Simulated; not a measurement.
# One elementary step

Start structure (C₂H₁₀OSi, closed shell), relaxed at PBE0-D4/def2-TZVP:

```xyz
14
angstrom
Si -0.9106 -0.3112 -0.4180
C 0.2726 -1.7189 -0.0952
H -2.0926 -0.7916 -1.1902
H -1.4492 0.1872 0.8901
C -0.0866 1.1059 -1.3150
H 1.2037 1.7484 2.5098
O 1.0950 0.8702 2.1385
H -0.2204 -2.5372 0.4343
H 0.6682 -2.1147 -1.0341
H 1.1113 -1.3709 0.5125
H -0.7827 1.9311 -1.4812
H 0.2910 0.7818 -2.2881
H 0.7564 1.4754 -0.7263
H 0.1440 0.7445 2.0629
```

The step: C₂H₈Si (C[SiH2]C) + H₂O → CH₆OSi ([CH3][SiH2][OH]) + CH₄; bonds formed: Si1–O7, C2–H6; bonds broken: Si1–C2, H6–O7. Program: an electronic-structure code. Basis: def2-TZVPP and def2-QZVPP. Cores are frozen in the correlated methods. Extrapolation: Hartree–Fock as exp(−7.88 √X), correlation as X^−2.97. Energies below are by CCSD(T) at an estimated basis limit (MP2 extrapolated from triple and quadruple zeta, plus CCSD(T) − MP2 in triple zeta).

(1) What are the electronic barrier and the energy of the step, from the start structure to the end structure? (To be estimated.)

T1 diagnostic: at most 0.011.

Answers

(1) Computed: Barrier 2.216 eV; step energy -0.931 eV (downhill); reverse barrier, their difference, 3.147 eV. Barrier and step energy count from the start structure, the reverse barrier from the end structure.

The saddle point: One imaginary mode of 1067i cm⁻¹.
```
  pair  start (Å)  saddle (Å)  end (Å)
Si1–O7       3.46        1.88     1.65
 C2–H6       4.44        1.52     1.09
Si1–C2       1.87        2.21     3.98
 H6–O7       0.96        1.10     2.70
```

Zero-point energy (harmonic, PBE0-D4): ZPE is 3.080 eV at the start and 3.013 eV at the saddle, so the barrier goes from 2.216 to 2.148 eV.

Labels in which every atom is bracketed show which atoms are joined, not bond orders.

For scale, one of the runs: CCSD(T)/def2-TZVPP, 275 basis functions, launched by `dft run in.yaml --threads 8 --pin off --events-out ev --progress --plain --max-ram 19148MiB`. Time: 91 s of wall clock on 8 CPU threads of an Arm Neoverse V2; the host was shared. Peak host memory: 7.6 GiB.
